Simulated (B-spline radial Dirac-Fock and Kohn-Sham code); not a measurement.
**Core-level shifts of mendelevium with charge state**

The computed values come from an atomic code on a B-spline grid: relaxed Dirac-Fock hole states (ΔSCF) with Breit and QED corrections and a finite nucleus. Each ion is free and in its tabulated ground configuration. No correlation.

Reference: Md¹³⁺, [Xe] 4f14 5d10 5f6 6s2 6p2, with L3 (2p3/2) 21620.9 eV, M2 (3p1/2) 7275.4 eV, N4 (4d3/2) 1373.0 eV, N7 (4f7/2) 862.2 eV, O4 (5d3/2) 407.2 eV, Kα1 (K-L3) 124165.3 eV, Kβ1 (K-M3) 139957.2 eV, Lα1 (L3-M5) 16735.5 eV. Shifts from it, in eV (a dash: the subshell is empty, belongs to an open shell averaged over j, or its hole state is left out as unreliable):

```tsv
ion	configuration	L3 (2p3/2)	M2 (3p1/2)	N4 (4d3/2)	N7 (4f7/2)	O4 (5d3/2)	Kα1	Kβ1	Lα1
Md¹⁴⁺	[Xe] 4f14 5d10 5f6 6s2 6p1	+23.5	+23.0	+22.6	+22.6	+21.4	+0.78	+1.30	+0.44
Md¹⁵⁺	[Xe] 4f14 5d10 5f6 6s2	+47.5	+46.5	+45.6	+45.7	+43.2	+1.60	+2.69	+0.91
Md¹⁶⁺	[Xe] 4f14 5d10 5f5 6s2	+79.3	+78.6	+76.8	+76.8	+70.6	+1.07	+1.84	+0.60
Md¹⁷⁺	[Xe] 4f14 5d10 5f4 6s2	+112.1	+111.8	+108.9	+108.8	+98.5	+0.51	+0.97	+0.28
Md¹⁸⁺	[Xe] 4f14 5d10 5f3 6s2	+145.8	+146.0	+141.8	+141.7	+127.1	-0.09	+0.06	-0.04
Md¹⁹⁺	[Xe] 4f14 5d10 5f2 6s2	+180.6	+181.1	+175.6	+175.5	+156.3	-0.72	-0.87	-0.36
Md²⁰⁺	[Xe] 4f14 5d10 5f1 6s2	+216.3	+217.2	+210.3	+210.0	+186.0	-1.38	-1.83	-0.68
Md²¹⁺	[Xe] 4f14 5d10 6s2	+253.0	+254.2	+245.7	+245.4	+216.2	-2.07	-2.81	-1.00
Md²²⁺	[Xe] 4f14 5d10 6s1	+283.5	+284.2	+274.7	+274.5	+242.7	-1.28	-1.30	-0.38
Md²³⁺	[Xe] 4f14 5d10	+314.6	+314.6	+304.2	+303.9	+269.5	+0.04	+0.78	+0.27
```

Over this range L3 (2p3/2) moves by +314.6 eV and Kα1 by 0.0 eV: a line is a difference of two levels that shift in the same direction.
